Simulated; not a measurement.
Isoelectronic series with 83 electrons, all held in the configuration [Hg] 6p3, which need not be the ground one along the series. Calculated with a radial shooting solver on a logarithmic mesh with Libxc functionals: Dirac Kohn-Sham, LDA (Slater exchange, Perdew-Wang correlation), spin-unpolarised, spherical densities, point nucleus; open shells fill j = l - 1/2 first. Total energies (hartree) and orbital eigenvalues (eV):

| ion | E (hartree) | 6p3/2 | 6p1/2 | 6s1/2 |
|---|---|---|---|---|
| Bi | -21569.9993 | -3.8944 | -5.7886 | -14.1214 |
| Po+ | -22235.7106 | -12.0625 | -14.8612 | -24.6514 |
| At2+ | -22914.6184 | -21.9082 | -25.6857 | -36.9078 |
| Rn3+ | -23606.8696 | -33.1313 | -37.9737 | -50.6049 |
| Fr4+ | -24312.6285 | -45.5826 | -51.5833 | -65.6075 |
| Ra5+ | -25032.0735 | -59.1712 | -66.4299 | -81.8368 |
| Ac6+ | -25765.3960 | -73.8357 | -82.4581 | -99.2416 |
| Th7+ | -26512.8001 | -89.5315 | -99.6295 | -117.7872 |

Time and hardware: 8 timed runs behind this took 0.16 to 0.17 s of wall time each (median 0.17 s), on one thread (processor not recorded).
